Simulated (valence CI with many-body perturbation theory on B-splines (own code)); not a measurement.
Level structure of Ra LVIII

Level of theory: relativistic CI+MBPT: three valence electrons over a frozen Dirac-Fock core [Ar] 3d10, radial functions for each j: 11 s, 11 p, 10 d, 8 f, 5 g, 2 h, with the one-electron correlation potential Σ1, the two-electron term Σ2, the three-electron term Σ3, Breit, model QED; selected CI, second order for the rest, scaled by the run's own slope (own B-spline code, finite nucleus).

No measured spectrum was set against this ion. As an estimate, large intervals hold to a few tenths of a per cent, small ones and those within an open d or f shell to about a per cent.

Levels 1 to 45 of 171, with energies above the lowest level, (4s^2 4p1/2) J=1/2. "Leading %" is the weight of the configuration and term that name the level; weights of strongly mixed levels are sums over their largest components and can fall short, so below about 35 % the name and the second component can differ from the true leading terms, or belong to a minority configuration. In the jj column 3d3/2^4 stands for four electrons in 3d with j = 3/2. Lifetimes count E1, E2, E3, M1 and M2 decay at the calculated energies, and are blank where another channel may lead or the interval is too uncertain; long ones can be off by a factor of two.

| No. | Configuration | Term | J | E (eV) | Leading % | g | Second component | Lifetime | Leading jj |
| --- | --- | --- | --- | --- | --- | --- | --- | --- | --- |
| 1 | 4s2.4p | 2P° | 1/2 | 0.00 | 100 | 0.655 |  |  | 4s^2 4p1/2 (100 %) |
| 2 | 4s.4p2 | 4P | 1/2 | 135.33 | 51 | 2.097 | 31 % 4s.4p2 2S | 16.8 ps | 4s 4p1/2^2 (99 %) |
| 3 | 4s2.4p | 2P° | 3/2 | 248.37 | 99 | 1.326 |  | 5.95 ns | 4s^2 4p3/2 (99 %) |
| 4 | 4s.4p2 | 4P | 3/2 | 365.62 | 89 | 1.636 | 8 % 4s.4p2 2D | 42.9 ps | 4s 4p1/2 4p3/2 (100 %) |
| 5 | 4s.4p2 | 2D | 5/2 | 376.81 | 62 | 1.340 | 37 % 4s.4p2 4P | 38.9 ps | 4s 4p1/2 4p3/2 (99 %) |
| 6 | 4s.4p2 | 2D | 3/2 | 391.88 | 59 | 1.000 | 35 % 4s.4p2 2P | 609 fs | 4s 4p1/2 4p3/2 (95 %) |
| 7 | 4s.4p2 | 2P | 1/2 | 394.28 | 69 | 1.275 | 30 % 4s.4p2 4P | 345 fs | 4s 4p1/2 4p3/2 (99 %) |
| 8 | 4s2.4d | 2D | 3/2 | 461.30 | 95 | 0.805 |  | 234 fs | 4s^2 4d3/2 (95 %) |
| 9 | 4s2.4d | 2D | 5/2 | 510.68 | 98 | 1.200 |  | 1.47 ps | 4s^2 4d5/2 (98 %) |
| 10 | 4p3 | 2P° | 3/2 | 526.46 | 46 | 1.317 | 27 % 4p3 2D° | 801 fs | 4p1/2^2 4p3/2 (94 %) |
| 11 | 4s.4p.4d | 4F° | 3/2 | 568.07 | 77 | 0.507 | 17 % 4s.4p.4d 2D° | 6.59 ps | 4s 4p1/2 4d3/2 (99 %) |
| 12 | 4s.4p.4d | 4F° | 5/2 | 578.43 | 43 | 1.024 | 31 % 4s.4p.4d 2F° | 14.5 ps | 4s 4p1/2 4d3/2 (98 %) |
| 13 | 4s.4p.4d | 4D° | 1/2 | 595.06 | 56 | 0.412 | 37 % 4s.4p.4d 2P° | 239 fs | 4s 4p1/2 4d3/2 (99 %) |
| 14 | 4s.4p.4d | 4D° | 3/2 | 597.74 | 32 | 1.266 | 24 % 4s.4p.4d 2P° | 212 fs | 4s 4p1/2 4d3/2 (94 %) |
| 15 | 4s.4p2 | 4P | 5/2 | 620.96 | 61 | 1.438 | 38 % 4s.4p2 2D | 1.22 ps | 4s 4p3/2^2 (99 %) |
| 16 | 4s.4p.4d | 4P° | 5/2 | 630.04 | 39 | 1.361 | 31 % 4s.4p.4d 4D° | 1.46 ps | 4s 4p1/2 4d5/2 (99 %) |
| 17 | 4s.4p.4d | 4F° | 7/2 | 638.11 | 41 | 1.239 | 35 % 4s.4p.4d 2F° | 1.82 ps | 4s 4p1/2 4d5/2 (98 %) |
| 18 | 4s.4p2 | 2S | 1/2 | 642.28 | 68 | 1.939 | 18 % 4s.4p2 4P | 490 fs | 4s 4p3/2^2 (99 %) |
| 19 | 4s.4p.4d | 2F° | 5/2 | 645.78 | 52 | 1.033 | 21 % 4s.4p.4d 2D° | 1.63 ps | 4s 4p1/2 4d5/2 (98 %) |
| 20 | 4s.4p2 | 2P | 3/2 | 646.42 | 60 | 1.195 | 31 % 4s.4p2 2D | 236 fs | 4s 4p3/2^2 (99 %) |
| 21 | 4s.4p.4d | 2P° | 3/2 | 647.95 | 38 | 1.110 | 35 % 4s.4p.4d 2D° | 983 fs | 4s 4p1/2 4d5/2 (94 %) |
| 22 | 4p2.4d | 2D | 3/2 | 724.52 | 41 | 0.780 | 34 % 4p2.4d 4F | 4.38 ps | 4p1/2^2 4d3/2 (99 %) |
| 23 | 4s2.4f | 2F° | 5/2 | 729.15 | 98 | 0.852 |  | 2.34 ps | 4s^2 4f5/2 (98 %) |
| 24 | 4s2.4f | 2F° | 7/2 | 745.34 | 97 | 1.139 |  | 2.90 ps | 4s^2 4f7/2 (97 %) |
| 25 | 4p3 | 4S° | 3/2 | 770.21 | 52 | 1.438 | 45 % 4p3 2D° | 257 fs | 4p1/2 4p3/2^2 (97 %) |
| 26 | 4p3 | 2D° | 5/2 | 771.77 | 91 | 1.179 |  | 378 fs | 4p1/2 4p3/2^2 (91 %) |
| 27 | 4p3 | 2P° | 1/2 | 781.67 | 94 | 0.657 | 5 % 4s.4p.4d 2P° | 334 fs | 4p1/2 4p3/2^2 (94 %) |
| 28 | 4p2.4d | 2D | 5/2 | 784.26 | 33 | 1.191 | 20 % 4p2.4d 4D | 1.51 ps | 4p1/2^2 4d5/2 (97 %) |
| 29 | 4s.4p.4d | 4D° | 3/2 | 827.28 | 44 | 1.295 | 36 % 4s.4p.4d 4P° | 302 fs | 4s 4p3/2 4d3/2 (99 %) |
| 30 | 4s.4p.4d | 4P° | 1/2 | 827.45 | 84 | 2.257 | 14 % 4s.4p.4d 4D° | 334 fs | 4s 4p3/2 4d3/2 (99 %) |
| 31 | 4s.4p.4d | 4D° | 5/2 | 827.67 | 47 | 1.240 | 22 % 4s.4p.4d 4F° | 266 fs | 4s 4p3/2 4d3/2 (95 %) |
| 32 | 4s.4p.4d | 4F° | 7/2 | 832.77 | 42 | 1.236 | 36 % 4s.4p.4d 2F° | 331 fs | 4s 4p3/2 4d3/2 (93 %) |
| 33 | 4s.4p.4d | 2D° | 3/2 | 847.58 | 62 | 0.979 | 20 % 4s.4p.4d 4P° | 180 fs | 4s 4p3/2 4d3/2 (91 %) |
| 34 | 4s.4p.4f | 4G | 5/2 | 847.99 | 65 | 0.713 | 13 % 4s.4p.4f 4F | 1.75 ps | 4s 4p1/2 4f5/2 (99 %) |
| 35 | 4s.4p.4d | 2F° | 5/2 | 856.08 | 65 | 0.950 | 17 % 4s.4p.4d 2D° | 148 fs | 4s 4p3/2 4d3/2 (95 %) |
| 36 | 4s.4p.4f | 4G | 7/2 | 856.12 | 42 | 1.000 | 25 % 4s.4p.4f 2G | 2.11 ps | 4s 4p1/2 4f5/2 (95 %) |
| 37 | 4s.4p.4d | 2P° | 1/2 | 856.12 | 70 | 0.583 | 22 % 4s.4p.4d 4D° | 153 fs | 4s 4p3/2 4d3/2 (95 %) |
| 38 | 4s.4p.4f | 2D | 5/2 | 861.94 | 27 | 1.056 | 23 % 4s.4p.4f 2F | 1.85 ps | 4s 4p1/2 4f5/2 (96 %) |
| 39 | 4s.4p.4f | 4F | 3/2 | 862.75 | 50 | 0.640 | 37 % 4s.4p.4f 2D | 1.56 ps | 4s 4p1/2 4f5/2 (98 %) |
| 40 | 4s.4p.4d | 4F° | 9/2 | 865.05 | 100 | 1.326 |  | 13.8 ns | 4s 4p3/2 4d5/2 (100 %) |
| 41 | 4s.4p.4f | 4D | 7/2 | 865.74 | 37 | 1.217 | 26 % 4s.4p.4f 4F | 3.06 ps | 4s 4p1/2 4f7/2 (97 %) |
| 42 | 4s.4p.4f | 2G | 9/2 | 874.51 | 38 | 1.186 | 34 % 4s.4p.4f 4G | 3.33 ps | 4s 4p1/2 4f7/2 (99 %) |
| 43 | 4s.4p.4f | 2G | 7/2 | 877.54 | 43 | 1.062 | 25 % 4s.4p.4f 2F | 2.77 ps | 4s 4p1/2 4f7/2 (98 %) |
| 44 | 4s.4p.4f | 2D | 5/2 | 879.25 | 40 | 1.058 | 32 % 4s.4p.4f 2F | 2.10 ps | 4s 4p1/2 4f7/2 (94 %) |
| 45 | 4s.4p.4d | 2D° | 5/2 | 879.65 | 45 | 1.352 | 39 % 4s.4p.4d 4P° | 948 fs | 4s 4p3/2 4d5/2 (99 %) |

The ionisation energy to 4s2 1S_0 of the next ion comes out as 3763.7 eV (NIST: 3762 ± 6 eV (theoretical)). All 171 levels together are meant to be complete up to 1375.51 eV.

The run behind this took 86 s (wall time) on one thread of Arm Neoverse V2. The host was shared with other jobs, which can slow a run.
